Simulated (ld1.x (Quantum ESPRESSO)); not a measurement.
## Pseudopotential generation for Gd: TM, revPBE, fully relativistic.

gadolinium (Gd), norm-conserving Troullier–Martins (Kleinman–Bylander form), made with ld1.x (Quantum ESPRESSO) 7.5 (revPBE, fully relativistic). Core [Kr] 4d10, reference 4f7 5s2 5p6 5d1 6s1 6p1. Waves: 5s (bound): rc 1.90 bohr; 5p (bound): rc 1.70 bohr; 4f (bound): rc 0.65 bohr; 5d (bound): rc 3.10 bohr. Local part: the d channel. Core correction: none.

Open shells are filled in proportion to 2j + 1 (rel_dist='average').

Occupied shells without a wave of their own: 6p, 6s. They enter only through the test configuration that unscreens the potential.

**Question.** Is a potential produced?

**Answer.** No. ld1.x (Quantum ESPRESSO) 7.5 stopped with "run_pseudo: Errors in PS-KS equation": the pseudo-atom solver did not find the valence states with the expected number of nodes, which is the usual sign of a ghost state. Before that it printed "Warning: n=2, l=0 expected 1 nodes, found 2".

Run time: the run behind this lasted 2.4 s of wall time on one thread (processor not recorded).
